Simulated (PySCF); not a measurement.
A GIAO shielding run with PySCF 2.14 (density fitting, non-relativistic, gas phase) on SMILES [AsH2]CCC, C3H9As:

```
$ OMP_NUM_THREADS=1 python probes_run.py task.json out

{"job": {"kind": "nmr", "xc": "PBE0", "basis": "pcSseg-2", "pop": false}, "charge": 0, "multiplicity": 1}
C     -1.314953    -0.041084    -1.076456
C     -0.633169    -0.473036     0.213393
C      0.860231    -0.747448     0.074294
As     1.905559     0.866362    -0.432213
H     -0.891590     0.897449    -1.468961
H     -2.392996     0.119363    -0.924839
H     -1.198166    -0.804604    -1.862482
H     -0.793742     0.292644     0.993150
H     -1.120705    -1.387711     0.593785
H      1.038815    -1.490697    -0.720963
H      1.268644    -1.164453     1.005774
H      3.253354     0.301143     0.005107
H      1.707201     1.574967     0.906985
```

Hardware: 1 thread of an Arm Neoverse V2, shared host.

(1) How large is the calculation?

(2) How long does it take, and how much memory does it need?

(3) And these other runs on the same molecule and hardware: GIAO shielding at B3LYP/pcSseg-2; GIAO shielding at B97-D/pcSseg-2; GIAO shielding at BLYP/pcSseg-2; GIAO shielding at BP86/pcSseg-2; GIAO shielding at HF/pcSseg-2; GIAO shielding at KT2/pcSseg-2?

## Answers

(1) 60 electrons, 297 basis functions and 890 auxiliary functions.

(2) 36 s of wall time, with 11 SCF cycles and 4 response iterations; peak memory 1.2 GiB. Times on a shared host scatter by some tens of per cent.

(3) B3LYP/pcSseg-2: 297 functions, 37 s; B97-D/pcSseg-2: 297 functions, 46 s; BLYP/pcSseg-2: 297 functions, 49 s; BP86/pcSseg-2: 297 functions, 49 s; HF/pcSseg-2: 297 functions, 23 s; KT2/pcSseg-2: 297 functions, 46 s.
